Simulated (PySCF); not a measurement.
**Static response to an electric field**

Species: 3-methoxypropanoic acid, C4H8O3.
Numbering: `[CH3:1][O:2][CH2:3][CH2:4][C:5](=[O:6])[OH:7]` (hydrogens: H8, H9, H10 on C1; H11, H12 on C3; H13, H14 on C4; H15 on O7)

Structure used (GFN2-xTB, normal-mode sample at 300 K), in Å, numbered top down from 1:
```
atom  x, y, z in Å
C1    -2.6073   -0.5892    0.3153
O2    -1.4649   -0.4900   -0.4516
C3    -0.3699   -0.0378    0.2384
C4     0.8063    0.1891   -0.6789
C5     2.1173    0.5209    0.0557
O6     2.3275    0.6022    1.2356
O7     3.0129    0.7841   -0.8482
H8    -3.3103   -1.1989   -0.3474
H9    -3.0770    0.4467    0.6152
H10   -2.3118   -1.1551    1.3040
H11   -0.5756    0.8944    0.7422
H12   -0.1732   -0.8144    1.0365
H13    1.1216   -0.6797   -1.2151
H14    0.5201    1.0493   -1.2859
H15    3.9123    0.6866   -0.3829
```

Level: wB97X-D/def2-SVPD (PySCF), static field, nuclei fixed, core orbitals frozen in the response. The polarisability tensor in these axes (au):

```
x   76.32  4.81 -0.84
y    4.81 52.27 -0.43
z   -0.84 -0.43 61.53
```

What are the eigenvalues, a third of the trace, and Δα (Δα² = ½Σ(αi − αj)² over the three pairs)?

Principal values 51.34, 61.49 and 77.29 au; mean 63.37 au = 9.39 Å³ = 10.45 × 10⁻⁴⁰ C²·m²/J; Δα = 22.65 au (36 % of the mean).

What is the dipole moment, and where does it point?

(0.16, -0.20, -0.82) D, 0.86 D in size, pointing from the negative to the positive side. Measured along this direction, the outermost atoms are H10 at the negative end and H13 at the positive end.

In TDDFT the mean static polarisability is Σ f/ω² over all singlet excitations (ω in hartree). How much of it do the 5 lowest give? Their energies (eV) and oscillator strengths: 6.03, 0.0001; 7.28, 0.0377; 7.66, 0.0648; 7.77, 0.0048; 8.25, 0.0096.

They add up to 1.51 au, 2.4 % of the 63.37 au; the largest single term is 0.82 au, from the state at 7.66 eV. Terms in order: 0.00, 0.53, 0.82, 0.06, 0.10 au. Higher excitations give the rest. The strengths listed sum to 0.117.

Find the Langevin capture rate constant for NO+ (29.998 u) meeting this molecule (104.047 u), k = 2.342 × 10⁻⁹ cm³/s × √(α in Å³ / reduced mass in u).

The reduced mass is 23.28 u, so k = 1.49 × 10⁻⁹ cm³/s. The formula leaves out the permanent dipole, which adds to the capture rate.

Give the eigenvalues of the traceless quadrupole moment Θ = ½Σq(3rr − r²1), origin at the centre of nuclear charge.

-13.01, -0.38, 13.38 D·Å. The values depend on the origin, since the dipole doesn't vanish. The electronic extent ⟨r²⟩ about the same centre is 1112 bohr², a root-mean-square distance of 2.36 Å for the 56 electrons.

This is a thermally displaced structure (GFN2-xTB, normal-mode sample at 300 K), isolated molecule.

These values come from a run that also computed excited states. Hardware: one thread of an x86-64 server (shared host). Cost: 29 s wall.
